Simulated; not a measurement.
`[CH3][Hf]([F])([F])[Br]` + `C#CCCl` → `[F][Hf]([F])([Cl])[Br]` + `C#CCC`  (formal exchange of groups at the Hf–C bond)

Gas-phase electronic energies from the program, PBE0-D4/def2-TZVP geometries. CCSD(T)/CBS is the MP2 limit (def2-TZVPP, def2-QZVPP) plus CCSD(T) − MP2 in def2-TZVPP, frozen cores. DFT in def2-TZVPP. HSE06 is defined as in plane-wave codes. Elements past krypton have def2 core potentials. For Br, Hf outer-core shells are correlated without core-valence functions, which leaves a few kJ/mol of doubt a bond. Scalar relativity is left out up to krypton.

`[CH3][Hf]([F])([F])[Br]`:

Z-matrix (Å, degrees):
```
C
Hf 1 2.190
H 1 1.096 2 111.0
H 1 1.096 2 111.0 3 -119.8
H 1 1.096 2 111.4 3 120.1
F 2 1.893 1 105.3 3 -179.0
F 2 1.893 1 105.3 3 -61.3
Br 2 2.505 1 107.1 3 59.9
```

`C#CCCl`:

Cartesian coordinates in Å:
```
C 1.318 -1.092 -0.313
C 0.436 -0.302 -0.130
C -0.617 0.662 0.081
Cl -1.916 0.026 1.136
H 2.100 -1.797 -0.474
H -0.234 1.561 0.563
H -1.087 0.941 -0.862
```

`[F][Hf]([F])([Cl])[Br]`:

```xyz
5

F     0.725   -1.672   -0.687
Hf    0.031   -0.021   -0.100
F     0.415    1.276   -1.412
Cl   -2.278   -0.202    0.151
Br    1.107    0.620    2.049
```

`C#CCC`:

```xyz
10

C    -1.267    0.014   -1.906
C    -0.606    0.312   -0.949
C     0.198    0.646    0.215
C     0.625   -0.582    1.013
H    -1.854   -0.244   -2.755
H     1.081    1.204   -0.114
H    -0.373    1.328    0.854
H     1.225   -0.286    1.876
H    -0.246   -1.133    1.372
H     1.218   -1.259    0.396
```

CCSD(T)/CBS gives -54.5 kcal/mol.

Another level gave -55.4 kcal/mol. Which?
A. HF/def2-TZVPP
B. HSE06/def2-TZVPP
C. r2SCANh/def2-TZVPP
D. PBE-D4/def2-TZVPP

C. r2SCANh -55.4, PBE-D4 -52.5, HSE06 -54.3, HF/def2-TZVPP -58.7 kcal/mol.

Largest T1 diagnostic among the species: 0.014.

Leaving LDA and LC-ωPBE aside and taking each functional with its dispersion term where it has one, the values, not all of them listed here, spread over 3.9 kcal/mol, from BHLYP-D4 to BLYP-D4. LDA lies −0.7 kcal/mol from PBE without D4. From PBE to PBE0 (25 % exact exchange), in def2-TZVPP and without D4, ΔE moves by −1.9 kcal/mol.

CCSD(T)/CBS has its own doubt, a few kJ/mol and more with outer-core shells, so smaller differences from it don't rank the levels.

Wall times of runs on species here (5 to 10 atoms): BLYP-D4/def2-TZVPP single point (4 runs), 0.85 to 2.4 s each; LC-wPBE/def2-TZVPP single point (4 runs), 1 to 4.1 s each; PBE0-D4/def2-TZVPP single point (4 runs), 1.2 to 3.9 s each; MP2/def2-QZVPP single point (4 runs), 8.5 to 16 s each; PBE0-D4/def2-TZVP relaxation (4 runs), 8.5 to 43 s each; CCSD(T)/def2-TZVPP single point (4 runs), 17 s to 4.4 min each. They ran on 2 to 4 threads of various AMD EPYC, Arm Neoverse and Intel Xeon processors. The hosts were shared, so the times are rough. The program was a development build.
